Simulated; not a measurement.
C₂H₈AlGa (`[AlH2][CH2][CH2][GaH2]`). Total charge 0; spin multiplicity 1.

```xyz
12

Al    0.072    1.046    2.166
C    -0.407   -0.099    0.647
C     0.400    0.112   -0.640
Ga   -0.066   -1.054   -2.171
H    -0.711    0.927    3.548
H     1.252    2.107    2.028
H    -1.482    0.030    0.460
H    -0.336   -1.143    0.985
H     1.475   -0.017   -0.461
H     0.320    1.148   -0.993
H    -1.187   -2.151   -2.010
H     0.671   -0.906   -3.558
```

Problem. List the harmonic frequencies (cm⁻¹, unscaled) at PBE0-D4/def2-TZVP. (An estimate is asked.)

Solution. The program gave: 8i, 70, 72, 118, 178, 411, 425, 457, 492, 597, 638, 662, 722, 752, 791, 1024, 1026, 1106, 1221, 1285, 1420, 1433, 1896, 1903, 1935, 1938, 3008, 3024, 3036, 3060.

Wall-clock times of runs on this molecule (12 atoms): PBE0-D4/def2-TZVP relaxation, 48 s; PBE0-D4/def2-TZVP vibrational analysis, 4.6 min. They ran on 2 threads of Arm Neoverse V2. The hosts were shared, and the program was a development build.
